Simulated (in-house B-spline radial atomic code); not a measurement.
Inner levels of astatine as electrons are removed. A shift is the extra binding of the orbital against the neutral atom ([Xe] 4f14 5d10 6s2 6p5). The density at the nucleus is averaged over the nuclear charge. Computed with a radial B-spline atomic code at the basis-set limit: Dirac-Hartree-Fock, average of the configuration, finite nuclei.

```json
{"ion": "At76+", "configuration": "[He] 2s2 2p5", "shift of 1s1/2 (eV)": "7972.91", "radius of 1s1/2 (bohr)": "0.015263", "Σ<r²> (bohr²)": "0.02975", "change of density at nucleus (bohr⁻³)": "-121516"}
{"ion": "At77+", "configuration": "[He] 2s2 2p4", "shift of 1s1/2 (eV)": "8545.96", "radius of 1s1/2 (bohr)": "0.015254", "Σ<r²> (bohr²)": "0.025534", "change of density at nucleus (bohr⁻³)": "-122151"}
{"ion": "At78+", "configuration": "[He] 2s2 2p3", "shift of 1s1/2 (eV)": "9124.29", "radius of 1s1/2 (bohr)": "0.015245", "Σ<r²> (bohr²)": "0.021414", "change of density at nucleus (bohr⁻³)": "-122869"}
{"ion": "At79+", "configuration": "[He] 2s2 2p2", "shift of 1s1/2 (eV)": "9707.91", "radius of 1s1/2 (bohr)": "0.015236", "Σ<r²> (bohr²)": "0.017386", "change of density at nucleus (bohr⁻³)": "-123670"}
{"ion": "At80+", "configuration": "[He] 2s2 2p1", "shift of 1s1/2 (eV)": "?", "radius of 1s1/2 (bohr)": "?", "Σ<r²> (bohr²)": "?", "change of density at nucleus (bohr⁻³)": "?"}
{"ion": "At81+", "configuration": "[He] 2s2", "shift of 1s1/2 (eV)": "?", "radius of 1s1/2 (bohr)": "?", "Σ<r²> (bohr²)": "?", "change of density at nucleus (bohr⁻³)": "?"}
{"ion": "At82+", "configuration": "[He] 2s1", "shift of 1s1/2 (eV)": "11439.5", "radius of 1s1/2 (bohr)": "0.015216", "Σ<r²> (bohr²)": "0.0050866", "change of density at nucleus (bohr⁻³)": "-340900"}
{"ion": "At83+", "configuration": "1s2", "shift of 1s1/2 (eV)": "11991.8", "radius of 1s1/2 (bohr)": "0.015209", "Σ<r²> (bohr²)": "0.00064279", "change of density at nucleus (bohr⁻³)": "-559956"}
{"ion": "At84+", "configuration": "1s1", "shift of 1s1/2 (eV)": "13703.8", "radius of 1s1/2 (bohr)": "0.015126", "Σ<r²> (bohr²)": "0.00031776", "change of density at nucleus (bohr⁻³)": "-1.83293e+06"}
```

Q: Fill in the row of At80+.

A: shift of 1s1/2 (eV): 10296.8; radius of 1s1/2 (bohr): 0.015227; Σ<r²> (bohr²): 0.013449; change of density at nucleus (bohr⁻³): -124558.

Q: Fill in the row of At81+.

A: shift of 1s1/2 (eV): 10891; radius of 1s1/2 (bohr): 0.015217; Σ<r²> (bohr²): 0.0096002; change of density at nucleus (bohr⁻³): -125536.

Timing: 10 timed runs behind this needed 0.09 to 2.1 s of wall time each (median 0.31 s), on one thread (processor not recorded).
